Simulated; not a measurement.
Reactions of `[CH3][Nb](=[O])([OH])[F]`.

Gas-phase electronic energies from the program, PBE0-D4/def2-TZVP geometries. CBS: MP2 limit from def2 TZ/QZ plus the TZ coupled-cluster correction, frozen cores. This one scheme is used for every species. Elements past krypton have def2 core potentials. For Nb outer-core shells are correlated without core-valence functions, which leaves a few kJ/mol of doubt a bond. One conformer a species, not always the lowest.

Q: Order these by ΔE at CCSD(T)/CBS, lowest first. (Best estimate.)
A. `[CH3][Nb](=[O])([OH])[F]` + H₂O → `[O]=[Nb]([OH])([OH])[F]` + CH₄
B. `[CH3][Nb](=[O])([OH])[F]` + H₂O → `[CH3][Nb](=[O])([OH])[OH]` + H–F
C. `[CH3][Nb](=[O])([OH])[F]` + NH₃ → `[NH2][Nb](=[O])([OH])[F]` + CH₄
D. `[CH3][Nb](=[O])([OH])[F]` + CH₄ → `[CH3][Nb]([CH3])(=[O])[OH]` + H–F
E. `[CH3][Nb](=[O])([OH])[F]` + HCl → `[O]=[Nb]([OH])([F])[Cl]` + CH₄

A: E (-172.3 kJ/mol), A (-144.3 kJ/mol), C (-102.9 kJ/mol), B (+32.4 kJ/mol), D (+207.4 kJ/mol).

Largest T1 diagnostic: 0.022, for `[O]=[Nb]([OH])([OH])[F]`.

Wall times of runs on species here: PBE0-D4/def2-TZVP vibrational analysis (11 runs), 0.8 s to 2.3 min each. They ran on 2 to 8 threads of various AMD EPYC, Arm Neoverse and Intel Xeon processors (where recorded), plus one NVIDIA H100 GPU for one of the runs. Some shared hosts and GPUs; development build.
